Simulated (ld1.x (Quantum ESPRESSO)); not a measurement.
# Plane-wave convergence, ultrasoft potential for manganese

* Element: Mn (Z = 25)
* Generator: ld1.x (Quantum ESPRESSO) 7.5
* Type: ultrasoft
* Functional: PBE
* Relativity: scalar-relativistic
* Frozen core: [Ne] 3s2
* Valence charge: 13
* Reference configuration: 3p6 3d5 4s1 4p1
* Partial waves: 4s (bound): rcut 1.90, rcutus 2.60 bohr; 4s channel at 2.75 Ry: rcut 1.90, rcutus 2.60 bohr; 3p (bound): rcut 1.30, rcutus 1.80 bohr; 4p (bound): rcut 1.30, rcutus 1.80 bohr; 3d (bound): rcut 1.05, rcutus 1.30 bohr; 3d channel at 1 Ry: rcut 1.05, rcutus 1.30 bohr
* Local potential: all-electron potential smoothed inside 1.80 bohr (lloc = -1)
* Core correction: a·sin(br)/r model core, default radius (core density twice the valence density)
* Augmentation charge: PSQ, inside the norm-conserving radii

The pseudo-atom Hamiltonian at the reference potential is diagonalised in spherical Bessel functions j_l(qr) that vanish at 20 bohr, with q² up to the cutoff. All-electron valence levels (Ry): 4s -0.4479, 3p -4.1324, 4p -0.1557, 3d -0.6126.

Q: How do the lowest levels (Ry) of each channel move with the cutoff, and are there ghosts?

A:

| cutoff (Ry) | s #1 | s #2 | p #1 | p #2 | p #3 | d #1 | d #2 | f #1 | Σ f·Δε (mRy) |
| --- | --- | --- | --- | --- | --- | --- | --- | --- | --- |
| 8 | -0.4478 | -0.0260 | -3.7624 | -0.0896 | 0.0379 | 0.0246 | 0.0988 | 0.0910 | 5471.9 |
| 18 | -0.4479 | -0.0260 | -4.1182 | -0.1108 | 0.0314 | 0.0021 | 0.0655 | 0.0910 | 3203.9 |
| 35 | -0.4479 | -0.0260 | -4.1320 | -0.1478 | 0.0228 | -0.4411 | 0.0342 | 0.0910 | 867.8 |
| 55 | -0.4479 | -0.0260 | -4.1323 | -0.1551 | 0.0213 | -0.6081 | 0.0329 | 0.0910 | 23.4 |
| 90 | -0.4479 | -0.0260 | -4.1324 | -0.1556 | 0.0212 | -0.6121 | 0.0329 | 0.0910 | 2.4 |
| 140 | -0.4479 | -0.0260 | -4.1324 | -0.1557 | 0.0212 | -0.6125 | 0.0329 | 0.0910 | 0.4 |
| 400 | -0.4479 | -0.0260 | -4.1324 | -0.1557 | 0.0212 | -0.6126 | 0.0329 | 0.0910 | 0.0 |

Result: no extra level below or beside the all-electron valence levels (s, p, d, f tested); 10 mRy is reached at 60 Ry and 1 mRy at 110 Ry.

Test run stopped at test 2 of 7 (negative rho).

Run time: the calculation behind this took 1.4 s of wall time on one thread (processor not recorded).
